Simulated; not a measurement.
C8H16 can be A, `CCC1CCCCC1`, or B, `C[C@@H]1CCC[C@H](C)C1`.

Gas-phase electronic energies from the program, PBE0-D4/def2-TZVP geometries. CCSD(T)/CBS is the MP2 limit (def2-TZVPP, def2-QZVPP) plus CCSD(T) − MP2 in def2-TZVPP, frozen cores. Functionals use def2-TZVPP. B3LYP here is the variant with VWN-RPA as its local correlation; programs differ in this. Each species was taken in one conformer, which may not be the lowest.

(1) Which is lower in electronic energy at CCSD(T)/CBS, and by how much? (Estimate.)

(2) Give E(B) − E(A) in kcal/mol with B3LYP-D4, B3LYP, CCSD/def2-TZVPP, B2PLYP, CCSD(T)/def2-TZVPP, MP2/def2-TZVPP, PBE0-D4. (An estimate is asked.)

Largest T1 diagnostic: 0.009.

## Answers

(1) The calculation gave: B, by 2.6 kcal/mol.

(2) Computed: B3LYP-D4 -2.2, B3LYP -1.9, CCSD/def2-TZVPP -2.4, B2PLYP -2.3, CCSD(T)/def2-TZVPP -2.6, MP2/def2-TZVPP -2.9, PBE0-D4 -2.2. None reverses the order clearly.

Wall times of runs on species here: CCSD(T)/def2-TZVPP single point (2 runs), 27 to 37 s each. They ran on one NVIDIA H100 GPU, with 4 to 5 threads of AMD EPYC 7R13. Shared hosts and GPUs; development build.
